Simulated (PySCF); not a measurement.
Match the calculated data to a structure.

All candidates are C7H9N3.

* Dipole: 2.02 D [PBE0/pcSseg-1]
* NMR, other nuclei: isotropic shieldings of nuclei other than C and H, by class: -40 (1 N), -37 (1 N), 236 (1 N) ppm [GIAO PBE0/pcSseg-1]
* 1H NMR: chemical shifts (computed TMS as zero) by class: 3.18 (1 H), 3.14 (1 H), 2.88 (1 H), 2.63 (1 H), 2.56 (1 H), 2.43 (1 H), 2.27 (1 H), 0.61 (2 H) ppm [GIAO PBE0/pcSseg-1]
* 13C NMR: chemical shifts (computed TMS as zero) by class: 126.4 (1 C), 124.2 (1 C), 52.0 (1 C), 48.3 (1 C), 29.2 (1 C), 24.1 (1 C), 21.3 (1 C) ppm [GIAO PBE0/pcSseg-1]
* Rotational structure: rotational constants A, B, C: 1.912, 1.043, 0.733 GHz [GFN2-xTB]

Gas-phase values; electronic properties from PySCF, density fitting. Levels stand in brackets. The structure is a single GFN2-xTB conformer in the gas phase; no vibrational or solvent corrections. NMR values are class means; diastereotopic atoms form classes of their own.

Question: Which candidate is it?
A. `N#C[C@@H]1C[C@@H](C#N)C1CN`
B. `Cc1cnc(C2CC2)nn1`
C. `C#Cc1nncn1CCC`

Answer: A. It is `N#C[C@@H]1C[C@@H](C#N)C1CN`. Numbering: `[N:1]#[C:2][C@@H:3]1[CH2:4][C@@H:5]([C:6]#[N:7])[CH:8]1[CH2:9][NH2:10]`. Its formula, C7H9N3, gives 5 degrees of unsaturation: 1 ring and 4 π bonds in the structure found. 7 carbons fall into 7 classes; from least to most shielded: nitrile carbon [C2] (126.4 ppm), nitrile carbon [C6] (124.2 ppm), chain sp3 carbon bound to nitrogen [C9] (52.0 ppm), four-membered-ring carbon [C8] (48.3 ppm), four-membered-ring carbon [C4] (29.2 ppm), sp3 carbon next to a nitrile [C3] (24.1 ppm), sp3 carbon next to a nitrile [C5] (21.3 ppm). Hydrogen classes from least to most shielded: 1 H on an sp3 carbon bound to nitrogen, C9 (3.18 ppm), 1 H on an sp3 carbon bound to nitrogen, C9 (3.14 ppm), 1 H on an sp3 carbon next to a nitrile, C5 (2.88 ppm), 1 H on an sp3 carbon next to a nitrile, C3 (2.63 ppm), 1 H on a four-membered-ring carbon, C4 (2.56 ppm), 1 H on a four-membered-ring carbon, C4 (2.43 ppm), 1 H on a four-membered-ring carbon, C8 (2.27 ppm), 2 H on a primary amine nitrogen, N10 (0.61 ppm, a mean of values up to 0.8 ppm apart in this geometry). The other shieldings belong to: -40 ppm, nitrile nitrogen [N7]; -37 ppm, nitrile nitrogen [N1]; 236 ppm, primary amine nitrogen [N10]. The optimised geometry has point group C1 and is an asymmetric top.

The others, at the same levels:
- `Cc1cnc(C2CC2)nn1` fails: it has 6 carbon classes against 7; its computed 13C shifts are 175.2 (1 C), 161.1 (1 C), 153.4 (1 C), 22.0 (1 C), 19.7 (1 C), 15.3 (2 C) ppm, 1H shifts are 8.42 (1 H), 2.86 (3 H), 2.81 (1 H), 1.20 (2 H), 1.16 (2 H) ppm and rotational constant A is 4.361 GHz (against 1.912 GHz).
- `C#Cc1nncn1CCC` fails: its computed 13C shifts are 146.8 (1 C), 142.2 (1 C), 95.6 (1 C), 76.9 (1 C), 48.3 (1 C), 27.9 (1 C), 12.9 (1 C) ppm, 1H shifts are 7.77 (1 H), 4.05 (2 H), 3.24 (1 H), 1.77 (2 H), 0.87 (3 H) ppm and rotational constant A is 1.690 GHz (against 1.912 GHz).

Each candidate is one conformer, not necessarily the lowest. Dipoles, sizes and rotational constants follow the conformer. The torsions of the flexible species, by atom-mapped SMILES:
- `[N:1]#[C:2][C@@H:3]1[CH2:4][C@@H:5]([C:6]#[N:7])[CH:8]1[CH2:9][NH2:10]`: C5–C8–C9–N10 176°, H–N10–C9–C8 61°, H–N10–C9–C8 -59°
- `[CH3:1][c:2]1[cH:3][n:4][c:5]([CH:6]2[CH2:7][CH2:8]2)[n:9][n:10]1`: N4–C5–C6–C7 33°
- `[CH:1]#[C:2][c:3]1[n:4][n:5][cH:6][n:7]1[CH2:8][CH2:9][CH3:10]`: C6–N7–C8–C9 -98°, N7–C8–C9–C10 64°

Cost: 3 timed runs behind this (PBE0/pcSseg-1 NMR shielding; inputs of 19 atoms) took 27 to 42 s of wall time each, on one thread of Arm Neoverse V2 (where recorded). Some hosts were shared with other jobs, which can slow a run.
